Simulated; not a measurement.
Consider the ligand exchange at the Si–C bond: `FCC[SiH3]` + `BN[SiH3]` → `BN([SiH3])[SiH3]` + `CCF`.

Isolated molecules relaxed with PBE0-D4/def2-TZVP; ΔE leaves out vibrations. CBS: MP2 limit from def2 TZ/QZ plus the TZ coupled-cluster correction, frozen cores. DFT in def2-TZVPP. B3LYP here is the variant with VWN-RPA as its local correlation; programs differ in this. Each species was taken in one conformer, which may not be the lowest.

`FCC[SiH3]`:

Z-matrix (Å, degrees):
```
C
C 1 1.510
F 1 1.388 2 110.2
H 1 1.094 2 112.0 3 119.1
H 1 1.095 2 111.3 3 -118.9
Si 2 1.886 1 114.0 3 53.9
H 2 1.096 1 108.5 3 174.4
H 2 1.095 1 110.2 3 -69.2
H 6 1.488 2 109.5 1 50.3
H 6 1.483 2 111.9 1 -70.9
H 6 1.488 2 108.9 1 169.0
```

`BN[SiH3]`:

Cartesian coordinates in Å:
```
B 0.304 1.514 0.216
N 0.544 0.141 0.336
Si -0.447 -1.150 -0.296
H -0.671 1.883 -0.375
H 1.072 2.293 0.701
H 1.376 -0.131 0.841
H 0.336 -1.988 -1.242
H -1.599 -0.532 -0.988
H -0.916 -2.030 0.807
```

`BN([SiH3])[SiH3]`:

```xyz
12

B    -0.678    1.503   -0.244
N    -0.131    0.221   -0.037
Si   -1.129   -1.207    0.144
Si    1.619    0.097    0.036
H    -1.865    1.656   -0.303
H     0.064    2.442   -0.360
H    -0.864   -1.843    1.461
H    -2.551   -0.806    0.045
H    -0.797   -2.192   -0.918
H     2.152    0.909    1.157
H     2.226    0.552   -1.239
H     1.956   -1.334    0.259
```

`CCF`:

```xyz
8

C    -0.008   -0.109   -0.762
C    -0.040    0.157    0.718
F     0.803   -0.723    1.378
H    -0.673    0.587   -1.279
H    -0.338   -1.126   -0.979
H     1.001    0.022   -1.157
H    -1.044    0.020    1.130
H     0.299    1.172    0.951
```

CCSD(T)/CBS gives -12.3 kcal/mol.

Another level gave -10.9 kcal/mol. Which?
A. B3LYP/def2-TZVPP
B. HF/def2-TZVPP
C. B3LYP-D4/def2-TZVPP
D. PBE/def2-TZVPP

A. B3LYP -10.9, B3LYP-D4 -12.1, PBE -9.3, HF/def2-TZVPP -13.4 kcal/mol.

Largest T1 diagnostic among the species: 0.013.

From PBE to PBE0 (25 % exact exchange), in def2-TZVPP and without D4, ΔE moves by −0.9 kcal/mol. The D4 term adds −1.2 kcal/mol with B3LYP and −0.6 kcal/mol with PBE0; it sums over pairs of atoms, weighted by their polarisabilities, and B3LYP, whose exchange is more repulsive, gets the larger term.

CCSD(T)/CBS has its own doubt, a few kJ/mol and more with outer-core shells, so smaller differences from it don't rank the levels.

Wall-clock times of runs on species here (8 to 12 atoms): PBE0-D4/def2-TZVPP single point (4 runs), 1 to 4.5 s each; B3LYP-D4/def2-TZVPP single point (4 runs), 1.3 to 7.5 s each; PBE0-D4/def2-TZVP relaxation (4 runs), 9 to 64 s each; CCSD(T)/def2-TZVPP single point (4 runs), 9.5 s to 9.1 min each; PBE0-D4/def2-TZVP vibrational analysis (4 runs), 30 s to 3.5 min each. They ran on 2 to 4 threads of various Arm Neoverse processors (where recorded). Some hosts were shared, so the times are rough. The program was a development build.
